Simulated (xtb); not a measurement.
xtb input (GFN1-xTB):

```bash
xtb mol.xyz --gfn 1 --sp --chrg 0 --uhf 1
```
mol.xyz:
```
2

Cd    -0.00000000    -0.00000000    -1.44592233
I      0.00000000     0.00000000     1.30951456
```

Output:

```
-----------------------------------------------------------
     |                   =====================                   |
     |                           x T B                           |
     |                   =====================                   |
     |                         S. Grimme                         |
     |          Mulliken Center for Theoretical Chemistry        |
     |                    University of Bonn                     |
      -----------------------------------------------------------

   xtb is free software: you can redistribute it and/or modify it under
   the terms of the GNU Lesser General Public License as published by
   the Free Software Foundation, either version 3 of the License, or
   (at your option) any later version.

   xtb is distributed in the hope that it will be useful,
   but WITHOUT ANY WARRANTY; without even the implied warranty of
   MERCHANTABILITY or FITNESS FOR A PARTICULAR PURPOSE.  See the
   GNU Lesser General Public License for more details.

   Cite this work as:
   * C. Bannwarth, E. Caldeweyher, S. Ehlert, A. Hansen, P. Pracht,
     J. Seibert, S. Spicher, S. Grimme, WIREs Comput. Mol. Sci., 2020, 11,
     e01493. DOI: 10.1002/wcms.1493

   for GFN2-xTB:
   * C. Bannwarth, S. Ehlert and S. Grimme., J. Chem. Theory Comput., 2019,
     15, 1652-1671. DOI: 10.1021/acs.jctc.8b01176
   for GFN1-xTB:
   * S. Grimme, C. Bannwarth, P. Shushkov, J. Chem. Theory Comput., 2017,
     13, 1989-2009. DOI: 10.1021/acs.jctc.7b00118
   for GFN0-xTB:
   * P. Pracht, E. Caldeweyher, S. Ehlert, S. Grimme, ChemRxiv, 2019, preprint.
     DOI: 10.26434/chemrxiv.8326202.v1
   for GFN-FF:
   * S. Spicher and S. Grimme, Angew. Chem. Int. Ed., 2020, 59, 15665-15673.
     DOI: 10.1002/anie.202004239

   for ALPB and GBSA implicit solvation:
   * S. Ehlert, M. Stahn, S. Spicher, S. Grimme, J. Chem. Theory Comput.,
     2021, 17, 4250-4261. DOI: 10.1021/acs.jctc.1c00471

   for ddCOSMO and CPCM-X implicit solvation:
   * M. Stahn, S. Ehlert, S. Grimme, J. Phys. Chem. A,
     2023, XX, XXXX-XXXX. DOI: 10.1021/acs.jpca.3c04382

   for DFT-D4:
   * E. Caldeweyher, C. Bannwarth and S. Grimme, J. Chem. Phys., 2017,
     147, 034112. DOI: 10.1063/1.4993215
   * E. Caldeweyher, S. Ehlert, A. Hansen, H. Neugebauer, S. Spicher,
     C. Bannwarth and S. Grimme, J. Chem. Phys., 2019, 150, 154122.
     DOI: 10.1063/1.5090222
   * E. Caldeweyher, J.-M. Mewes, S. Ehlert and S. Grimme, Phys. Chem. Chem. Phys.
     2020, 22, 8499-8512. DOI: 10.1039/D0CP00502A

   for sTDA-xTB:
   * S. Grimme and C. Bannwarth, J. Chem. Phys., 2016, 145, 054103.
     DOI: 10.1063/1.4959605

   in the mass-spec context:
   * V. Asgeirsson, C. Bauer and S. Grimme, Chem. Sci., 2017, 8, 4879.
     DOI: 10.1039/c7sc00601b
   * J. Koopman and S. Grimme, ACS Omega 2019, 4, 12, 15120-15133.
     DOI: 10.1021/acsomega.9b02011

   for metadynamics refer to:
   * S. Grimme, J. Chem. Theory Comput., 2019, 155, 2847-2862
     DOI: 10.1021/acs.jctc.9b00143

   for SPH calculations refer to:
   * S. Spicher and S. Grimme, J. Chem. Theory Comput., 2021, 17, 1701-1714
     DOI: 10.1021/acs.jctc.0c01306

   for ONIOM refer to:
   * C. Plett, A. Katbashev, S. Ehlert, S. Grimme, M. Bursch,
     Phys. Chem. Chem. Phys., 2023, 25, 17860-17868. DOI: 10.1039/D3CP02178E

   for DIPRO refer to:
   * J. Kohn, N. Gildemeister, S. Grimme, D. Fazzi, A. Hansen,
     J. Chem. Phys., 2023, just accepted.

   for PTB refer to:
   * S. Grimme, M. Mueller, A. Hansen, J. Chem. Phys., 2023, 158, 124111.
     DOI: 10.1063/5.0137838

   with help from (in alphabetical order)
   P. Atkinson, C. Bannwarth, F. Bohle, G. Brandenburg, E. Caldeweyher
   M. Checinski, S. Dohm, S. Ehlert, S. Ehrlich, I. Gerasimov, C. Hölzer
   A. Katbashev, J. Kohn, J. Koopman, C. Lavigne, S. Lehtola, F. März, M. Müller,
   F. Musil, H. Neugebauer, J. Pisarek, C. Plett, P. Pracht, F. Pultar,
   J. Seibert, P. Shushkov, S. Spicher, M. Stahn, M. Steiner, T. Strunk,
   J. Stückrath, T. Rose, and J. Unsleber

   ID    Z sym.   atoms
    1   48 Cd     1
    2   53 I      2

           -------------------------------------------------
          |                Calculation Setup                |
           -------------------------------------------------

           -------------------------------------------------
          |                 G F N 1 - x T B                 |
           -------------------------------------------------

        Reference                      10.1021/acs.jctc.7b00118
      * Hamiltonian:
        H0-scaling (s, p, d)           1.850000    2.250000    2.000000
        zeta-weighting                 0.000000
      * Dispersion:
        s8                             2.400000
        a1                             0.630000
        a2                             5.000000
        s9                             0.000000
      * Repulsion:
        kExp                           1.500000
        rExp                           1.000000
      * Coulomb:
        alpha                          2.000000
        third order                    atomic
        anisotropic                    false
      * Halogen bond correction:
        rad-scale                      1.300000
        damping                        0.440000

          ...................................................
          :                      SETUP                      :
          :.................................................:
          :  # basis functions                  14          :
          :  # atomic orbitals                  13          :
          :  # shells                            5          :
          :  # electrons                         9          :
          :  # halogen bonds                     0          :
          :  max. iterations                   250          :
          :  Hamiltonian                  GFN1-xTB          :
          :  restarted?                      false          :
          :  GBSA solvation                  false          :
          :  PC potential                    false          :
          :  electronic temp.          300.0000000     K    :
          :  accuracy                    1.0000000          :
          :  -> integral cutoff          0.2500000E+02      :
          :  -> integral neglect         0.1000000E-07      :
          :  -> SCF convergence          0.1000000E-05 Eh   :
          :  -> wf. convergence          0.2000000E-04 e    :
          :  Broyden damping             0.4000000          :
          :  net charge                          0          :
          :  unpaired electrons                  1          :
          ...................................................

 iter      E             dE          RMSdq      gap      omega  full diag
   1     -4.5588078 -0.455881E+01  0.124E+01    3.51       0.0  T
   2     -4.7605251 -0.201717E+00  0.556E+00    6.06       1.0  T
   3     -4.8087998 -0.482747E-01  0.159E+00    5.93       1.0  T
   4     -4.8119414 -0.314160E-02  0.505E-01    5.80       1.0  T
   5     -4.8120065 -0.650506E-04  0.121E-01    5.78       1.0  T
   6     -4.8120333 -0.268538E-04  0.132E-02    5.76       5.4  T
   7     -4.8120335 -0.219943E-06  0.604E-03    5.76      11.7  T
   8     -4.8120336 -0.373171E-07  0.265E-05    5.76    2672.9  T
   9     -4.8120336 -0.881961E-12  0.248E-05    5.76    2853.7  T

   *** convergence criteria satisfied after 9 iterations ***

         #    Occupation            Energy/Eh            Energy/eV
      -------------------------------------------------------------
         1        2.0000           -0.8491876             -23.1076
         2        2.0000           -0.4806545             -13.0793
         3        2.0000           -0.3998049             -10.8792
         4        2.0000           -0.3998049             -10.8792
         5        1.0000           -0.3367363              -9.1631 (HOMO)
         6                         -0.1249000              -3.3987 (LUMO)
         7                         -0.1249000              -3.3987
         8                         -0.0455935              -1.2407
         9                         -0.0455935              -1.2407
        10                         -0.0168931              -0.4597
       ...                                ...                  ...
        13                          0.1388806               3.7791
      -------------------------------------------------------------
                  HL-Gap            0.2118363 Eh            5.7644 eV
             Fermi-level           -0.2994163 Eh           -8.1475 eV

 SCC (total)                   0 d,  0 h,  0 min,  0.004 sec
 SCC setup                      ...        0 min,  0.000 sec (  5.667%)
 Dispersion                     ...        0 min,  0.000 sec (  1.743%)
 classical contributions        ...        0 min,  0.000 sec (  1.067%)
 integral evaluation            ...        0 min,  0.001 sec ( 25.018%)
 iterations                     ...        0 min,  0.001 sec ( 41.367%)
 molecular gradient             ...        0 min,  0.001 sec ( 17.748%)
 printout                       ...        0 min,  0.000 sec (  6.817%)

         :::::::::::::::::::::::::::::::::::::::::::::::::::::
         ::                     SUMMARY                     ::
         :::::::::::::::::::::::::::::::::::::::::::::::::::::
         :: total energy              -4.808547323841 Eh    ::
         :: gradient norm              0.020255090236 Eh/a0 ::
         :: HOMO-LUMO gap              5.764358587460 eV    ::
         ::.................................................::
         :: SCC energy                -4.812033586688 Eh    ::
         :: -> electrostatic           0.001473095814 Eh    ::
         :: repulsion energy           0.004023695628 Eh    ::
         :: dispersion energy         -0.000537432782 Eh    ::
         :: halogen bond corr.         0.000000000000 Eh    ::
         :: add. restraining           0.000000000000 Eh    ::
         :: total charge               0.000000000000 e     ::
         :::::::::::::::::::::::::::::::::::::::::::::::::::::

           -------------------------------------------------
          |                Property Printout                |
           -------------------------------------------------

    * Orbital Energies and Occupations

         #    Occupation            Energy/Eh            Energy/eV
      -------------------------------------------------------------
         1        2.0000           -0.8491876             -23.1076
         2        2.0000           -0.4806545             -13.0793
         3        2.0000           -0.3998049             -10.8792
         4        2.0000           -0.3998049             -10.8792
         5        1.0000           -0.3367363              -9.1631 (HOMO)
         6                         -0.1249000              -3.3987 (LUMO)
         7                         -0.1249000              -3.3987
         8                         -0.0455935              -1.2407
         9                         -0.0455935              -1.2407
        10                         -0.0168931              -0.4597
        11                         -0.0076035              -0.2069
        12                         -0.0076035              -0.2069
        13                          0.1388806               3.7791
      -------------------------------------------------------------
                  HL-Gap            0.2118363 Eh            5.7644 eV
             Fermi-level           -0.2994163 Eh           -8.1475 eV

  Mulliken/CM5 charges         n(s)   n(p)   n(d)
     1Cd    0.09101  0.11326   1.602  0.307  0.000
     2I    -0.09101 -0.11326   1.995  5.072  0.025

Wiberg/Mayer (AO) data.
largest (>0.10) Wiberg bond orders for each atom

 ---------------------------------------------------------------------------
Note: The following floating-point exceptions are signalling: IEEE_DENORMAL
normal termination of xtb
     #   Z sym  total        # sym  WBO       # sym  WBO       # sym  WBO
 ---------------------------------------------------------------------------
     1  48 Cd   1.015 --     2 I    1.015
     2  53 I    1.015 --     1 Cd   1.015
 ---------------------------------------------------------------------------

Topologies differ in total number of bonds
Writing topology from bond orders to xtbtopo.mol

 dipole moment from electron density (au)
     X       Y       Z
  -0.0000   0.0000  -0.7480  total (Debye):    1.901

           -------------------------------------------------
          | TOTAL ENERGY               -4.808547323841 Eh   |
          | GRADIENT NORM               0.020255090236 Eh/α |
          | HOMO-LUMO GAP               5.764358587460 eV   |
           -------------------------------------------------

------------------------------------------------------------------------
------------------------------------------------------------------------
 total:
 SCF:
```
